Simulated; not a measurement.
All-electron atom: In IV in [Kr] 4d10.

All-electron calculation, scalar-relativistic Kohn-Sham, LDA (Slater exchange, Perdew-Wang correlation), spin-unpolarised, spherical densities, finite nucleus; Fermi nuclear charge, rms radius 4.6156 fm. Program: a radial shooting solver on a logarithmic mesh with Libxc functionals.

Energy parts (eV):
| part | energy |
|---|---|
| total | -159848.449 |
| kinetic | 166559.526 |
| electron-nucleus | -385269.566 |
| Hartree | 63038.247 |
| exchange-correlation | -4176.656 |

Orbitals (lengths in bohr, moments of r in powers of bohr; r(max) is where P^2 peaks):
\begin{tabular}{lrrrrrr}
orbital & occ. & eigenvalue (eV) & <r^2> & <r> & <1/r> & r(max) \\ \hline
1s & 2 & -27749.67 & 0.001197 & 0.02974 & 51.80 & 0.01924 \\
2s & 2 & -4181.181 & 0.01951 & 0.1286 & 11.80 & 0.1087 \\
2p & 6 & -3758.419 & 0.01537 & 0.1122 & 11.38 & 0.08693 \\
3s & 2 & -817.0466 & 0.1395 & 0.3492 & 4.175 & 0.3159 \\
3p & 6 & -678.5586 & 0.1402 & 0.3476 & 3.978 & 0.3091 \\
3d & 10 & -462.8099 & 0.1252 & 0.3246 & 3.752 & 0.2579 \\
4s & 2 & -149.2511 & 0.8134 & 0.8474 & 1.638 & 0.7690 \\
4p & 6 & -107.8260 & 0.9690 & 0.9202 & 1.482 & 0.8151 \\
4d & 10 & -48.1318 & 1.571 & 1.152 & 1.158 & 0.9290 \\
5s & 0 & -33.3870 & 5.411 & 2.198 & 0.5877 & 1.971 \\
5p & 0 & -24.7863 & 7.415 & 2.569 & 0.4987 & 2.286 \\
5d & 0 & -14.0187 & 15.21 & 3.666 & 0.3530 & 3.255 \\
4f & 0 & -9.1392 & 22.11 & 4.355 & 0.2801 & 3.739 \\
\end{tabular}

The highest occupied level is 4d at -48.132 eV. The density falls to 0.001 e/bohr^3 at r = 2.98 bohr.

Time and hardware: the run behind this took 0.11 s of wall time on one thread (processor not recorded).
